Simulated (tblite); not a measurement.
Compound: C2H8N2Si2 (charge +1 and doublet state).
Atom-mapped SMILES: `[CH:1]#[C:2][SiH2:3][NH+:4][SiH2:5][NH2:6]` (hydrogens: H7 on C1; H8, H9 on Si3; H10 on N4; H11, H12 on Si5; H13, H14 on N6)
Bond orders are those of one Lewis drawing.

Computed with GFN2-xTB (tblite), gas phase: L-BFGS steps from a force-field or distance-geometry start until the largest atomic force falls under 0.01 eV/Å.

At the end of the run (lengths in Å): Si5–N6 1.705, C2–Si3 1.844, N6–H13 1.010, N4–H10 1.011, Si5–H12 1.470, Si3–H9 1.472, N4–Si5 1.744, Si3–N4–Si5 136.2°, C2–Si3–N4 108.8°, N4–Si5–N6 109.6°, C1–C2–Si3 174.6°, C2–Si3–N4–Si5 -13°, Si3–N4–Si5–N6 -7°, H10–N4–Si3–C2 168°, H10–N4–Si5–N6 172°.

Question: These geometries were met on the way; a selection of coordinates is given. Order them by energy above the end point, lowest first.
A. Si5–N6 1.793, C2–Si3 1.836, N6–H13 1.063, N4–H10 1.056, Si5–H12 1.490, Si3–H9 1.479, N4–Si5 1.779, Si3–N4–Si5 115.3°, C2–Si3–N4 108.2°, N4–Si5–N6 109.8°, C1–C2–Si3 178.6°, C2–Si3–N4–Si5 47°, Si3–N4–Si5–N6 -56°, H10–N4–Si3–C2 -70°, H10–N4–Si5–N6 62°
B. Si5–N6 1.717, C2–Si3 1.846, N6–H13 1.013, N4–H10 1.013, Si5–H12 1.477, Si3–H9 1.459, N4–Si5 1.748, Si3–N4–Si5 134.5°, C2–Si3–N4 108.3°, N4–Si5–N6 109.8°, C1–C2–Si3 177.6°, C2–Si3–N4–Si5 41°, Si3–N4–Si5–N6 -63°, H10–N4–Si3–C2 -146°, H10–N4–Si5–N6 125°
C. Si5–N6 1.739, C2–Si3 1.870, N6–H13 1.014, N4–H10 1.014, Si5–H12 1.455, Si3–H9 1.456, N4–Si5 1.759, Si3–N4–Si5 126.2°, C2–Si3–N4 95.4°, N4–Si5–N6 100.1°, C1–C2–Si3 177.8°, C2–Si3–N4–Si5 60°, Si3–N4–Si5–N6 -75°, H10–N4–Si3–C2 -97°, H10–N4–Si5–N6 83°
D. Si5–N6 1.720, C2–Si3 1.853, N6–H13 1.009, N4–H10 1.013, Si5–H12 1.464, Si3–H9 1.458, N4–Si5 1.759, Si3–N4–Si5 128.9°, C2–Si3–N4 101.5°, N4–Si5–N6 107.6°, C1–C2–Si3 176.6°, C2–Si3–N4–Si5 53°, Si3–N4–Si5–N6 -72°, H10–N4–Si3–C2 -126°, H10–N4–Si5–N6 106°
E. Si5–N6 1.706, C2–Si3 1.910, N6–H13 0.990, N4–H10 1.004, Si5–H12 1.426, Si3–H9 1.431, N4–Si5 1.733, Si3–N4–Si5 121.1°, C2–Si3–N4 99.8°, N4–Si5–N6 105.4°, C1–C2–Si3 178.4°, C2–Si3–N4–Si5 54°, Si3–N4–Si5–N6 -68°, H10–N4–Si3–C2 -85°, H10–N4–Si5–N6 69°

Answer: B (0.118 eV), D (0.196 eV), C (0.318 eV), E (0.514 eV), A (0.881 eV).

| step | E above end (eV) | rms distance from the end, all atoms (Å) | largest force (eV/Å) | rms shift of all bonds from the end (Å) |
| --- | --- | --- | --- | --- |
| 49 | 0.118 | 0.543 | 0.251 | 0.007 |
| 34 | 0.196 | 0.660 | 0.235 | 0.008 |
| 7 | 0.318 | 0.737 | 0.500 | 0.015 |
| 3 | 0.514 | 0.741 | 3.340 | 0.028 |
| 0 | 0.881 | 0.757 | 2.236 | 0.035 |

Rows stand in the order of the answer.

The GFN2-xTB geometry optimisation behind this (14 atoms in its input) needed 0.9 s of wall time on one thread of Arm Neoverse V2, with a peak memory of 0.18 GiB. The host was shared with other jobs.
